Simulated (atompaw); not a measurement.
**Pr (Z = 59): PAW (atompaw) pseudisation with PBE, scalar-relativistic reference atom.**

Input for atompaw 4.2.0.5:

```
Pr 59
GGA-PBE scalarrelativistic loggrid 2001 logderivrange -5 5 251
6 6 5 4 0 0
6 1 0
5 2 0
4 3 3
0 0 0
c
c
c
c
v
v
c
c
c
v
v
c
c
v
v
3
3.00 2.55 2.50 2.65
n
n
y
2.5
n
y
0.55
n
custom polynom2 7 10 vanderbiltortho sinc
bessel
2.30
3.00
2.50
3.00
3.00
3.00
1.10
1.10
PWSCFOUT
UPFDX 0.0125d0 UPFXMIN -7.d0 UPFZMESH 59.d0
END
```

Command:

```bash
atompaw < Pr.input > Pr.log
```

Resulting log (summary file):

```
Completed calculations for Pr (AE)

 Exchange-correlation type: GGA, Perdew-Burke-Ernzerhof

 Radial integration grid is logarithmic
 r0 =   1.1407368E-04 h =   6.7303470E-03   n =      2001 rmax =   8.0000000E+01

 Scalar relativistic calculation

 AEatom converged in  99 iterations
   nz     =  59.00
   delta  =       6.109333534548E-16

 All Electron Orbital energies:
  n  l      occupancy      energy
  1  0      2.0000000E+00 -3.0735353E+03
  2  0      2.0000000E+00 -4.9445354E+02
  3  0      2.0000000E+00 -1.0667456E+02
  4  0      2.0000000E+00 -2.1203752E+01
  5  0      2.0000000E+00 -2.8685294E+00
  6  0      2.0000000E+00 -2.5449263E-01
  2  1      6.0000000E+00 -4.4240115E+02
  3  1      6.0000000E+00 -9.0190766E+01
  4  1      6.0000000E+00 -1.5819602E+01
  5  1      6.0000000E+00 -1.5783161E+00
  6  1      0.0000000E+00 -9.1525607E-02
  3  2      1.0000000E+01 -6.7059489E+01
  4  2      1.0000000E+01 -8.1220827E+00
  5  2      0.0000000E+00 -1.4878153E-01
  4  3      3.0000000E+00 -9.2037858E-02

 Total energy
   Total                    :   -18474.66115849297057

 ---
 Completed calculations for Pr (SC)

 Exchange-correlation type: GGA, Perdew-Burke-Ernzerhof

 Radial integration grid is logarithmic
 r0 =   1.1407368E-04 h =   6.7303470E-03   n =      2001 rmax =   8.0000000E+01

 Scalar relativistic calculation

 SCatom converged in   4 iterations
   nz     =  59.00
   delta  =       1.734892201675E-15

 Valence Electron Orbital energies:
  n  l      occupancy      energy
   5  0      2.0000000E+00 -2.8685294E+00
   6  0      2.0000000E+00 -2.5449263E-01
   5  1      6.0000000E+00 -1.5783161E+00
   6  1      0.0000000E+00 -9.1525607E-02
   5  2      0.0000000E+00 -1.4878153E-01
   4  3      3.0000000E+00 -9.2037860E-02

 Total energy
   Total                    :   -18474.66115850120696
   Valence                  :     -507.89335645027700

 PAW parameters:
       lmax =            3
         rc =    3.0171456802732606
        irc =         1514
   rc_shape =    2.5670985403453344
    rc_vloc =    2.5157836388707491
    rc_core =    2.6549597491707320
   Vloc: truncated form - Vps(r)=A.sin(qr)/r for r<rc
   Projector type: improved polynomial pseudization + Vanderbilt ortho.
   Sinc^2 compensation charge shape zeroed at   2.5671E+00

 Number of basis functions     8
 No.   n  nodes  l      Energy         Cp coeff         Occ
  1    5    4    0   -0.2868529E+01 -0.1373863E+01  0.2000000E+01
  2    6    5    0   -0.2544926E+00  0.1017916E+02  0.2000000E+01
  3    5    3    1   -0.1578316E+01 -0.3766888E+01  0.6000000E+01
  4    6    4    1   -0.9152561E-01  0.8918347E+02  0.0000000E+00
  5    5    2    2   -0.1487815E+00  0.1091709E+02  0.0000000E+00
  6  999    3    2    0.2500000E+01 -0.1975261E+01  0.0000000E+00
  7    4    0    3   -0.9203786E-01 -0.5419962E+01  0.3000000E+01
  8  999    1    3    0.5500000E+00 -0.9131004E+01  0.0000000E+00

 Eigenvalues of overlap operator (in the basis of projectors):
    1        3.45925055E-01
    2        1.53174189E+00
    3        1.98021667E+00
    4        2.04760063E+00
    5        7.36385136E+01
    6        2.32276385E+03
    7        1.13052241E+04
    8        1.63542182E+04

 Orbital leakage outside PAW augmentation regions
   orb  is_core?  %out_of_sphere
   1 0    T           0.00
   2 0    T          -0.00
   3 0    T          -0.00
   4 0    T           0.00
   5 0    F           0.89
   6 0    F          84.78
   2 1    T           0.00
   3 1    T           0.00
   4 1    T           0.00
   5 1    F           4.08
   6 1    F          95.67
   3 2    T           0.00
   4 2    T           0.00
   5 2    F          49.07
   4 3    F           3.82

 Summary of PAW energies
   Total valence energy     :   -507.89277259634241
   Smooth energy            :     36.77320983547045
   One center               :   -544.66598243181284
   Smooth kinetic           :     28.40847255702556
   Vloc energy              :      7.94826685606798
   Smooth exch-corr         :     -6.59703823942518
   One-center xc            :   -424.90576623108166
```

The run took about 2.2 min on one core of a shared server CPU.
